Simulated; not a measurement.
Results of a calculation; reference values are marked as such.
All-electron atom: Fm+ in [Rn] 5f12 7p1 (not the ground configuration). Code: a radial shooting solver on a logarithmic mesh with Libxc functionals. Model: scalar-relativistic Kohn-Sham, LDA (Slater exchange, Perdew-Wang correlation), spin-polarised, spherical densities, finite nucleus; open shells are filled with parallel spins first (spin-orbit coupling, left out, can overturn this in heavy ions); Fermi nuclear charge, rms radius 5.89 fm (estimated from 0.836 A^(1/3) + 0.57 fm).

Unscreened Slater integrals over Kohn-Sham orbitals (hartree). They are taken over the spin-up orbitals.

| integral | value |
|---|---|
| F0(7p,7p) | 0.19112 |
| F2(7p,7p) | 0.10565 |
| F0(7p,5f) | 0.24650 |
| F2(7p,5f) | 0.035698 |
| G2(7p,5f) | 0.0093918 |
| G4(7p,5f) | 0.0082632 |
| F0(7p,6p) | 0.24076 |
| F2(7p,6p) | 0.052245 |
| G0(7p,6p) | 0.0092073 |
| G2(7p,6p) | 0.012520 |
| F0(7p,6s) | 0.24497 |
| G1(7p,6s) | 0.016739 |
| F0(5f,5f) | 0.82740 |
| F2(5f,5f) | 0.40458 |
| F4(5f,5f) | 0.26266 |
| F6(5f,5f) | 0.19239 |
| F0(5f,6p) | 0.64189 |
| F2(5f,6p) | 0.27586 |
| G2(5f,6p) | 0.17876 |
| G4(5f,6p) | 0.13118 |
| F0(5f,6s) | 0.75687 |
| G3(5f,6s) | 0.23211 |
| F0(6p,6p) | 0.56406 |
| F2(6p,6p) | 0.30681 |
| F0(6p,6s) | 0.62433 |
| G1(6p,6s) | 0.37621 |
| F0(6s,6s) | 0.71894 |

Derived for the open shells (J is the average intra-shell exchange parameter used in DFT+U). 5f: F4/F2 = 0.649, F6/F2 = 0.476, J = (286 F2 + 195 F4 + 250 F6)/6435 = 0.03342 hartree. 7p: J = F2/5 = 0.02113 hartree.

Cost: the run behind this needed 0.36 s of wall time on one thread (processor not recorded).
